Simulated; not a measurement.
A geometry optimisation was started from the structure below. CH8OSi2 (intended: SMILES OC[SiH2][SiH3]), all coordinates scaled by 0.85.

```xyz
12

O     -2.1704     0.2767     0.2740
C     -1.0157     0.4553     0.4996
Si    -0.1257    -0.4873    -0.4222
Si     1.7078    -0.2038    -0.0234
H     -2.3386     0.6769    -0.4497
H     -0.7810     1.3599     0.3537
H     -0.8427     0.2431     1.4020
H     -0.3372    -0.2156    -1.6236
H     -0.4198    -1.6822    -0.2042
H      1.9156    -0.4729     1.1793
H      2.4102    -0.9428    -0.7462
H      1.9976     0.9926    -0.2393
```
Charge 0, spin multiplicity 1.

Q: Does this structure survive relaxation with PBE0/def2-TZVP, restricted as run, and what comes out?

A: After 12 energy evaluations the energy has fallen by 10.59 eV and the intended bonds are there. The end point (C1): minimum.

Final geometry:
```xyz
12

O     -2.6503     0.4375     0.3079
C     -1.2682     0.5672     0.6078
Si    -0.1744    -0.5577    -0.4635
Si     2.1113    -0.2473    -0.0424
H     -2.7831     0.6523    -0.6188
H     -0.9345     1.6119     0.5311
H     -1.1552     0.2852     1.6580
H     -0.4577    -0.2343    -1.8942
H     -0.5445    -1.9823    -0.2417
H      2.4281    -0.5627     1.3775
H      2.9253    -1.1344    -0.9163
H      2.5034     1.1645    -0.3055
```

Bonds are judged by distance (1.2 times the sum of covalent radii, 1.32 for bridging hydrogen, 1.5 where pieces are held stiffly; atoms across a flat four-ring of two O, N, S or halogen bridges, and doubly bridged s-block atoms, are not joined).
